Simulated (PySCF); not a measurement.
**[Nd(CN)4]− at several levels of theory**

Computed with PySCF 2.14.0 (density fitting, no spin-orbit coupling) at the geometry relaxed with PBE0:

```xyz
9
[Nd(CN)4]− (singlet in the valence; each metal's 4f electrons, 3 of them, lie in its core potential, out of spins and levels)
Nd    0.0000    0.0000    0.0000
C     1.4311    1.4311    1.4311
N     2.1051    2.1051    2.1051
C    -1.4311   -1.4311    1.4311
N    -2.1051   -2.1051    2.1051
C     1.4311   -1.4311   -1.4311
N     2.1051   -2.1051   -2.1051
C    -1.4311    1.4311   -1.4311
N    -2.1051    2.1051   -2.1051
```

| level | basis | state | HOMO (eV) | gap (eV) | charge on Nd1 (e) | population of f-type functions on Nd1 (polarisation alone where 4f lies in the core) | dipole about the centre of mass (D) | largest force component (eV/Å) |
| --- | --- | --- | --- | --- | --- | --- | --- | --- |
| PBE0 | Nd lcecp-1-SVP with ECP49, C def2-SVP, N def2-SVP | singlet | -5.94 | 6.92 | 1.32 | 0.04 | 0.00 | 0.00 |
| PBE0 | Nd lcecp-1-TZVP with ECP49, C def2-TZVP, N def2-TZVP | singlet | -6.16 | 6.93 | 1.76 | 0.04 | 0.00 | 0.54 |

In the lcecp rows the 4f levels are missing from HOMO and gap, and the state counts the valence alone.

Charges are Mulliken's, which hang on the basis. The relaxation used the grid (50, 194), these runs (75, 302) or, all-electron (x2c bases, spin-free X2C Hamiltonian), (99, 590).

Question: A further run in the first row's basis gives HOMO (eV) -4.13, gap (eV) 4.54, charge on Nd1 (e) 1.13, population of f-type functions on Nd1 (polarisation alone where 4f lies in the core) 0.04, dipole about the centre of mass (D) 0.00, largest force component (eV/Å) 1.08. Which level was it?
A. BP86
B. revPBE

Answer: B. The others give HOMO -4.33 eV (BP86).

In the first row's basis the gap widens with exact exchange: 4.5 eV for BP86, revPBE (none); 6.9 eV for PBE0 (a fixed share).

An lcecp potential fixes the number of 4f electrons, so in runs with it no electron can move into or out of that shell.

Timing: 4 timed runs behind this (inputs of 9 atoms) took 18 to 55 s of wall time each, on 4 threads of Intel Xeon at 2.5 GHz (Skylake/Cascade Lake). The hosts were shared with other jobs.
